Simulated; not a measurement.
Values are calculated unless marked as measured or tabulated.
Problem. Numerical settings for neutral rutherfordium, [Rn] 5f14 6d2 7s2. Code: a radial shooting solver on a logarithmic mesh with Libxc functionals. Model: scalar-relativistic Kohn-Sham, PBEsol, spin-polarised, spherical densities, finite nucleus; open shells are filled with parallel spins first (spin-orbit coupling, left out, can overturn this in heavy ions); Fermi nuclear charge, rms radius 5.95 fm (estimated from 0.836 A^(1/3) + 0.57 fm). The defaults (mesh step 0.008 in ln r, mesh end at 40 bohr or more with all orbitals vanishing there, Anderson mixing 0.5 over 9 steps, residual threshold near 1e-9 with the energy settled to 1e-9 hartree or 1e-11 of itself, here a cap of 69 iterations) give E = -38452.189 hartree and 6d at -2.537 eV in 15 iterations. Run on one thread of a shared host, so times are rough (Arm Neoverse V2): 0.37 s of CPU time, 0.37 s wall, 15 iterations on 2440 mesh points. One setting is changed at a time: mesh step in ln r 0.012; mesh step in ln r 0.2; mesh step in ln r 0.12; mesh end (bohr) 2; mesh end (bohr) 20; residual threshold 1e-05; residual threshold 0.1; mixing 2.5; linear mixing, mixing 0.2; linear mixing, mixing 0.5; mixing history 3; iteration cap 2. Which runs fail to converge, and which converge to a wrong energy?

Solution. Not converged within the cap: mesh step in ln r 0.2; mesh step in ln r 0.12; linear mixing, mixing 0.2; iteration cap 2. Settled on a wrong energy, with an occupied level pushed above zero by the early mesh end: mesh end (bohr) 2 (+22.8 hartree). Apart from these: no run marked as converged misses the energy by more than 1 mhartree.
